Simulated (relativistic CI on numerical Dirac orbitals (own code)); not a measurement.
## Sensitivity of the levels of Hs⁶³⁺ to α and to the nuclear radius

These numbers are calculated, not measured: Dirac-Coulomb-Breit CI, KLI orbitals optimised for each configuration, derivatives by finite differences, unscaled Slater integrals, QED left out (own radial code, finite nucleus).

Configurations in the expansion (outside the closed core [Ar] 3d10): 4s²4p⁶4d⁹, 4s²4p⁶4d⁸4f, 4s²4p⁵4d¹⁰, 4s²4p⁵4d⁹4f, 4s4p⁶4d¹⁰, 4s4p⁶4d⁹4f, 4s²4p⁶4d⁸5s, 4s²4p⁴4d¹⁰4f. Levels of other configurations are missing.

With x = (α/α₀)² − 1 an excitation energy changes as ω = ω₀ + qx; K = 2q/ω₀ is the relative enhancement. Terms are leading LS components, so labels can repeat. The field-shift factor is F = δν/δ⟨r²⟩ for the transition from the lowest level.

Lowest level 4s²4p⁶4d⁹ ²D5/2.

```
              Level  ω₀ (cm⁻¹)   q (cm⁻¹)       K  F (GHz/fm²)
    4s²4p⁶4d⁹ ²D3/2    1014325  1.062e+06    2.09          224
 4s²4p⁶4d⁸4f ²F°5/2    2871012      25810   0.018          370
 4s²4p⁶4d⁸4f ⁴P°3/2    2894765      33320   0.023          372
 4s²4p⁶4d⁸4f ⁴F°7/2    2903588      32870  0.0226          374
4s²4p⁶4d⁸4f ²I°13/2    2926948      15090  0.0103          374
 4s²4p⁶4d⁸4f ⁴G°9/2    2943603      23750  0.0161          375
 4s²4p⁶4d⁸4f ²F°5/2    2949255      35020  0.0237          374
4s²4p⁶4d⁸4f ⁴H°11/2    2963128      21950  0.0148          375
 4s²4p⁶4d⁸4f ²G°7/2    2992731      28540  0.0191          370
 4s²4p⁶4d⁸4f ²D°3/2    3000887      30220  0.0201          376
 4s²4p⁶4d⁸4f ²H°9/2    3026664      24910  0.0165          376
 4s²4p⁶4d⁸4f ²P°1/2    3033790      25160  0.0166          376
 4s²4p⁶4d⁸4f ²F°5/2    3125087      35500  0.0227          384
4s²4p⁶4d⁸4f ⁴I°15/2    3211392     309900   0.193          455
 4s²4p⁶4d⁸4f ²P°1/2    3218634     319300   0.198          454
 4s²4p⁶4d⁸4f ²G°9/2    3223010     316600   0.196          454
4s²4p⁶4d⁸4f ⁴H°13/2    3244633     314600   0.194          454
 4s²4p⁶4d⁸4f ²F°7/2    3271092     320000   0.196          451
4s²4p⁶4d⁸4f ²H°11/2    3274460     314300   0.192          457
 4s²4p⁶4d⁸4f ²P°3/2    3299668     443500   0.269          458
 4s²4p⁶4d⁸4f ²G°9/2    3329996     319000   0.192          455
 4s²4p⁶4d⁸4f ²D°5/2    3357896     318800    0.19          458
4s²4p⁶4d⁸4f ⁴G°11/2    3362006     318600    0.19          462
```

At this charge energies of transitions that change n are usually good to better than 1 %, and those within a shell (Δn = 0) to a few per cent.
